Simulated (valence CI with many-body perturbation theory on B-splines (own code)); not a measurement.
**A CI+MBPT run for Md68+**

Computed by valence CI with perturbative core correlation (CI+MBPT): five valence electrons over a frozen Dirac-Fock core [Ar] 3d10, a basis of 6 s, 6 p, 5 d, 3 f, 1 g functions for each j, with the two-electron term Σ2, the three-electron term Σ3, Breit, model QED; selected single and double excitations, second order for the rest, scaled by the run's own slope (own B-spline code, finite nucleus).

Command, and the settings that its task file holds:

```sh
python run_cv.py task.json out
```

```
atom Md  Z=101  mass_number=258  rms_radius_fm=5.8921
core [Ar] 3d10
valence 4s2 4p3
avg = 1
basis = S
breit = 1
cap = 10000
capref = 1200
cscale = 1
de = 0.0
dress = 0
eps = 2e-08
extrap = 1
h = 0.27
hh = 1
l2 = 3
lcore = 6
maxit = 60
n2 = 5
natural = 1
nlev = 20
nno = [3, 3, 3, 2, 1]
nroot = 26
nsp = [3, 3, 2, 1, 0]
pt2 = 1
qed = 1
rpa = 1
s1 = 0
s2 = 1
s3 = 1
screen = 1
tol = 2e-05
whole = 1
```

It took 30 s on 1 thread of Arm Neoverse V2 (shared host).

Log. The first blocks belong to the next ion, which gives the ionisation energy. Fields: 2J, parity (1 odd), roots, reference size, generating configurations, candidates as configurations/state functions, variational space P, stored matrix elements, Davidson steps; e2 is the range of second-order energies in hartree. The first line gives the box (bohr), its intervals, the orbitals and the steps of their self-consistent field. Window is the range of levels sought, series limit the energy at which the first omitted orbital would enter, core excitation an estimate of the first excitation out of the core, left out the lowest levels not solved, and shifts from estimates the range by which levels moved from their first estimate, all in cm⁻¹.

```
rmax 1.7 intervals 54 orbitals 36 references ['4s2 4p3', '4s2 4p2 4d', '4s 4p4', '4s2 4p2 4f', '4s2 4p 4d2'] scf 3 t 1.0
2J=0 par=0 roots 2 ref 22 generators 5 cand 2465/3814 P 718/1000 nnz 0 it 0
2J=0 par=0 roots 2 ref 22 generators 8 cand 2462/4106 P 1174/1725 nnz 0 it 5
   second order: generators 12 cand 3608/6609 e2 -0.00002 -0.00001
reference levels 478, estimated 80, window 7057489 1/cm; series limit 18071955, core excitation 27018231
2J=3 par=1 roots 3 ref 38 generators 7 cand 5459/44753 P 918/3536 nnz 1.4e+06 it 4
2J=3 par=1 roots 3 ref 38 generators 13 cand 8769/97729 P 1966/9999 nnz 9.9e+06 it 6
   second order: generators 29 cand 10842/130071 e2 -0.00056 -0.00008
2J=3 par=0 roots 7 ref 72 generators 10 cand 6963/60451 P 874/3596 nnz 1.4e+06 it 5
2J=3 par=0 roots 7 ref 72 generators 27 cand 12107/131761 P 2016/9992 nnz 8.5e+06 it 10
   second order: generators 39 cand 12694/154265 e2 -0.00166 -0.00046
2J=5 par=0 roots 7 ref 80 generators 10 cand 7018/69590 P 831/3590 nnz 1.4e+06 it 5
2J=5 par=0 roots 7 ref 80 generators 30 cand 13480/183168 P 1923/9995 nnz 8.7e+06 it 8
   second order: generators 40 cand 13358/208251 e2 -0.00195 -0.00093
2J=5 par=1 roots 3 ref 39 generators 7 cand 6291/56812 P 811/3548 nnz 1.4e+06 it 4
2J=5 par=1 roots 3 ref 39 generators 16 cand 9688/127172 P 1830/9993 nnz 9.3e+06 it 5
   second order: generators 34 cand 14337/217074 e2 -0.00110 -0.00035
2J=1 par=1 roots 2 ref 23 generators 7 cand 5408/27713 P 1141/3524 nnz 1.2e+06 it 4
2J=1 par=1 roots 2 ref 23 generators 11 cand 7859/51377 P 2627/9998 nnz 8.3e+06 it 5
   second order: generators 22 cand 9640/68076 e2 -0.00008 -0.00005
2J=7 par=1 roots 2 ref 31 generators 5 cand 5327/50160 P 825/3541 nnz 1.4e+06 it 5
2J=7 par=1 roots 2 ref 31 generators 13 cand 9763/129913 P 1759/9999 nnz 1e+07 it 5
   second order: generators 30 cand 14483/238435 e2 -0.00059 -0.00018
2J=1 par=0 roots 5 ref 43 generators 10 cand 8014/43347 P 1159/3559 nnz 1.2e+06 it 4
2J=1 par=0 roots 5 ref 43 generators 24 cand 10933/70476 P 2677/9999 nnz 7.6e+06 it 5
   second order: generators 36 cand 11951/88704 e2 -0.00046 -0.00017
2J=7 par=0 roots 3 ref 65 generators 3 cand 3059/31564 P 701/3587 nnz 1.8e+06 it 4
2J=7 par=0 roots 3 ref 65 generators 14 cand 10359/131377 P 1527/9985 nnz 1.1e+07 it 7
   second order: generators 25 cand 11704/168866 e2 -0.00073 -0.00052
2J=9 par=0 roots 1 ref 43 generators 1 cand 1213/12611 P 728/3556 nnz 2e+06 it 4
2J=9 par=0 roots 1 ref 43 generators 7 cand 6212/72140 P 1515/10000 nnz 1.4e+07 it 5
   second order: generators 17 cand 10111/144178 e2 -0.00011 -0.00011
left out: unestimated 10253096, estimated 7766065, shifts from estimates -207 to 0
operators 1.6
```

The Davidson iterations converged. The settings are bad on purpose, so the numbers may not be properties of the ion.

No measured spectrum was set against this ion. As an estimate, large intervals hold to a few tenths of a per cent, small ones and those within an open d or f shell to about a per cent. Among the levels kept, up to 430 cm⁻¹ of a level comes from second order outside the variational space, and about a tenth of that is noise between levels of different J, which matters for small intervals.

```yaml
Valence_energy: -1036.599 hartree
Ionisation_energy: "4974 eV (NIST: 4970 ± 50 eV (theoretical))"
Reference_configurations_for_the_orbitals: 4s2 4p3, 4s2 4p2 4d, 4s 4p4, 4s2 4p2 4f, 4s2 4p 4d2
Radial_orbitals: 36
Box_radius: 1.661 bohr
Largest_variational_space: 10000
Lowest_levels: (4s^2 4p1/2^2 4p3/2) J=3/2 0.00, (4s^2 4p1/2^2 4d3/2) J=3/2 255.18, (4s^2 4p1/2^2 4d5/2) J=5/2 368.52, (4s^2 4p1/2 4p3/2^2) J=3/2 509.45, (4s^2 4p1/2 4p3/2^2) J=5/2 517.35, (4s^2 4p1/2 4p3/2^2) J=1/2 528.29, (4s^2 4p1/2^2 4f5/2) J=5/2 644.66, (4s^2 4p1/2^2 4f7/2) J=7/2 679.83, (4s 4p1/2^2 4p3/2^2) J=5/2 687.89, (4s 4p1/2^2 4p3/2^2) J=1/2 711.87, (4s 4p1/2^2 4p3/2^2) J=3/2 713.67, (4s^2 4p1/2 4p3/2 4d3/2) J=5/2 [a] 762.65, (4s^2 4p1/2 4p3/2 4d3/2) J=3/2 [a] 764.18, (4s^2 4p1/2 4p3/2 4d3/2) J=1/2 [a] 764.19 eV
```

Levels are named by their leading jj configuration (3d3/2^4 stands for four electrons in 3d with j = 3/2), which in mixed levels can hold well under half, so a name can repeat and another be missing. Letters in brackets count levels of one name in rising energy.
